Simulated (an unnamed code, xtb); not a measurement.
## Ranking isomers of C4H5NSe

5 gas-phase structures of C4H5NSe, from a drawn sample of its isomers (lower ones may exist). Each was relaxed with GFN2-xTB:

A. `Cc1c[se]cn1`, a singlet
B. `CC(=[Se])CC#N`, a singlet
C. `Nc1cc[se]c1`, a singlet
D. `Cc1cn[se]c1`, a singlet
E. `Nc1ccc[se]1`, a singlet

**Question.** Which do you expect lowest at r2SCAN-D4/def2-SVP, and how would the others follow?

**Answer.** Calculated order at r2SCAN-D4/def2-SVP: A (0.0), C (15.6), E (19.1), D (24.5), B (94.4) kJ/mol. Less than 1 kcal/mol parts C and E, so the order within that pair means little.

Energies above the lowest of each column, in kJ/mol; the last columns are at B3LYP-D3(BJ)/def2-SVP geometries and were run for some of them only (a dash: not run or not comparable):

```tsv
structure	GFN2-xTB	HF/STO-3G	r2SCAN-D4/def2-SVP	B3LYP-D3(BJ)/def2-SVP	CCSD(T)/def2-SVP + ΔMP2/def2-TZVPP
A	0.0	0.0	0.0	0.0	0.0
C	47.4	56.1	15.6	20.9	18.8
E	54.1	53.6	19.1	23.8	25.6
D	0.2	12.5	24.5	25.0	16.1
B	112.8	90.3	94.4	–	–
```

Every level run on A puts it lowest or level with the lowest. CCSD(T)/def2-SVP + ΔMP2/def2-TZVPP orders those it was run on as A (0.0), D (16.1), C (18.8), E (25.6) kJ/mol. Less than 1 kcal/mol parts D and C, so the order within that pair means little. Flexible structures stand in one conformer each, not always the lowest. Frequencies (GFN2-xTB) were run for A, C, D, E alone. ΔMP2 is the change of the MP2 energy from the smaller to the larger basis.

Over these structures GFN2-xTB departs from r2SCAN-D4/def2-SVP by 19.4 kJ/mol on average once a common shift is removed. The r2SCAN-D4/def2-SVP energy: about 3.3 s on a shared host (unnamed code).

Hardware for the timed runs behind this: 2 threads of Intel Xeon at 2.7 GHz. The machines were shared, and the unnamed code was a development build.
